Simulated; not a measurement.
Values are calculated unless marked as measured or tabulated.
At I, 85 electrons, occupied as [Xe] 4f14 5d9 6s2 6p5 5f1 (not the ground configuration).

Code: a radial shooting solver on a logarithmic mesh with Libxc functionals. Model: scalar-relativistic Kohn-Sham, SCAN, spin-polarised, spherical densities, finite nucleus; open shells are filled with parallel spins first (spin-orbit coupling, left out, can overturn this in heavy ions); meta-GGA in the generalised Kohn-Sham scheme; Fermi nuclear charge, rms radius 5.5391 fm.

Energy parts (eV):
part                       energy
total                  -622100.62
kinetic                 710275.84
electron-nucleus      -1557278.33
Hartree                 236113.81
exchange-correlation    -11211.94

Orbitals (lengths in bohr, moments of r in powers of bohr; r(max) is where P^2 peaks; r(90%) holds 90 % of the orbital's charge):
orbital  occ.  eigenvalue (eV)    r(max)  r(90%)      <r^2>       <r^4>
1s up       1        -95982.38  0.009300  0.0281  0.0003253   2.957e-07
1s down     1        -95982.35  0.009300  0.0281  0.0003253   2.957e-07
2s up       1        -17445.37   0.05428   0.100   0.004907  0.00004195
2s down     1        -17445.26   0.05428   0.100   0.004907  0.00004195
2p up       3        -14839.88   0.04555  0.0961   0.004236  0.00003572
2p down     3        -14839.75   0.04555  0.0961   0.004236  0.00003572
3s up       1        -4281.757    0.1531   0.243    0.03146    0.001492
3s down     1        -4281.690    0.1531   0.243    0.03145    0.001492
3p up       3        -3538.810    0.1540   0.252    0.03291    0.001698
3p down     3        -3538.727    0.1540   0.252    0.03291    0.001698
3d up       5        -2812.930    0.1258   0.237    0.02735    0.001309
3d down     5        -2812.803    0.1258   0.237    0.02735    0.001309
4s up       1        -1026.751    0.3434   0.519     0.1486     0.03171
4s down     1        -1026.539    0.3434   0.519     0.1486     0.03171
4p up       3        -782.3586    0.3633   0.561     0.1709     0.04289
4p down     3        -782.1710    0.3633   0.561     0.1709     0.04286
4d up       5        -508.8618    0.3683   0.603     0.1902     0.05650
4d down     5        -508.6455    0.3683   0.603     0.1901     0.05640
4f up       7        -210.8356    0.3279   0.657     0.2070     0.08078
4f down     7        -210.5840    0.3279   0.656     0.2067     0.08037
5s up       1        -203.6434    0.7362    1.12     0.6947      0.6847
5s down     1        -202.2794    0.7351    1.12     0.6935      0.6836
5p up       3        -132.9655    0.8186    1.27     0.8909       1.156
5p down     3        -131.5434    0.8181    1.28     0.8919       1.161
5d up       5         -53.0851    0.9540    1.63      1.392       3.099
5d down     4         -51.8949    0.9541    1.63      1.397       3.115
5f up       1          -0.4225     16.25    25.0      346.6      165100
6s up       1         -29.4312     1.678    2.72      4.002       23.65
6s down     1         -28.4865     1.664    2.71      3.966       23.35
6p up       3         -14.8632     2.046    3.44      6.286       60.33
6p down     2         -13.8388     2.091    3.49      6.436       64.03

The highest occupied level is 5f up at -0.423 eV. The spin density at the nucleus is -23.44 e/bohr^3 (1s -0.73, 2s -0.37, 3s 0.56, 4s 4.93, 5s -14.94, 6s -12.88). The electron density at the nucleus is 3.806e+06 e/bohr^3 (large components only). Spin moment in Bohr magnetons: 3.

Timing: the calculation behind this took 0.63 s on one thread (processor not recorded).
